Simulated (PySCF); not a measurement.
Two species compared at the same levels of theory.

First species: C₃H₉ClOSi₃.
InChI=1S/C3H9ClOSi3/c1-3-6-5-8(3,2)7-4/h1,6-7H2,2H3/t8-/m0/s1

Second species: C7H14FP.
Atom-mapped SMILES: `[CH3:1][CH2:2][P:3]1[CH2:4][CH2:5][CH:6]([F:7])[CH2:8][CH2:9]1` (hydrogens: H10, H11, H12 on C1; H13, H14 on C2; H15, H16 on C4; H17, H18 on C5; H19 on C6; H20, H21 on C8; H22, H23 on C9)

Levels: PBE0/pcSseg-1 for HOMO energy, LUMO energy and HOMO–LUMO gap. Geometries: GFN2-xTB. Each structure is a single optimised conformer of the isolated species, non-relativistic unless stated; the electronic structure was computed with PySCF and density fitting.

The conformers computed, where there is a choice (atom-mapped SMILES and torsion angles):
- `[CH2:1]=[C:2]1[SiH2:3][O:4][Si@@:5]1([CH3:6])[SiH2:7][Cl:8]`: O4–Si5–Si7–Cl8 -164°

The conformers of `CCP1CCC(F)CC1` aren't listed.

Values for the first species:

- HOMO energy: -7.56 eV
- LUMO energy: -1.14 eV
- HOMO–LUMO gap: 6.42 eV

Problem. Estimate the same properties for the second species, and the change in each.

Solution. 
```json
{"property": "HOMO energy", "first": "-7.56 eV", "second": "-6.59 eV", "second less first": "+0.97 eV"}
{"property": "LUMO energy", "first": "-1.14 eV", "second": "1.00 eV", "second less first": "+2.14 eV"}
{"property": "HOMO–LUMO gap", "first": "6.42 eV", "second": "7.59 eV", "second less first": "+1.17 eV"}
```

Timing: of two timed runs behind this (PBE0/pcSseg-1 NMR shielding; inputs of 17 to 23 atoms), the shorter took 86 s of wall time and the longer 87 s, on one thread of Arm Neoverse N1 or Intel Xeon at 2.7 GHz. The hosts were shared with other jobs, which can slow a run.
